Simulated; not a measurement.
Start from `CCS[SiH2]C` and change one atom or group to get `C[SiH2]S[SiH2]Cl`.

PBE0-D4/def2-TZVP geometries, multiplicity 1. Each molecule was computed in one conformer, which needn't be the lowest.

```tsv
property	`CCS[SiH2]C`
size of the dipole moment (ωB97M-V/def2-TZVPP) / D	0.85
HOMO–LUMO gap (B3LYP/def2-TZVPP) / eV	6.50
HOMO–LUMO gap (PBE/def2-TZVPP) / eV	4.90
size of the dipole moment (B3LYP/def2-TZVPP) / D	0.86
LUMO energy (B3LYP/def2-TZVPP) / eV	-0.02
size of the dipole moment (PBE/def2-TZVPP) / D	0.79
```

Q: Give the same properties after the change, and the shifts. (Estimate.)

A: Computed: 
```csv
property,`C[SiH2]S[SiH2]Cl`,shift
size of the dipole moment (ωB97M-V/def2-TZVPP) / D,2.43,1.58
HOMO–LUMO gap (B3LYP/def2-TZVPP) / eV,7.10,0.60
HOMO–LUMO gap (PBE/def2-TZVPP) / eV,5.41,0.51
size of the dipole moment (B3LYP/def2-TZVPP) / D,2.44,1.58
LUMO energy (B3LYP/def2-TZVPP) / eV,-0.23,-0.21
size of the dipole moment (PBE/def2-TZVPP) / D,2.37,1.58
```

With PBE0 the HOMO falls by 0.83 eV and the LUMO falls by 0.30 eV, so the gap widens by about 0.53 eV. PBE moves the HOMO by -0.82 eV and ωB97M-V by -0.79 eV. Dipoles are sizes alone; their direction can turn.

B3LYP here is the variant with VWN-RPA as its local correlation; programs differ in this.

Positive LUMOs are unbound, so they and the gaps depend on the basis.

Wall times of runs on species here (12 to 15 atoms): PBE0-D4/def2-TZVPP single point (2 runs), 2.1 to 3 s each on 2 to 4 threads, plus one NVIDIA H100 GPU for one of the runs; PBE0-D4/def2-TZVP relaxation (2 runs), 26 to 37 s each on 2 to 4 threads, plus one NVIDIA H100 GPU for one of the runs. They ran on AMD EPYC 7R13 or Intel Xeon 6975P-C. The hosts and some GPUs were shared with other jobs. The program was a development build.
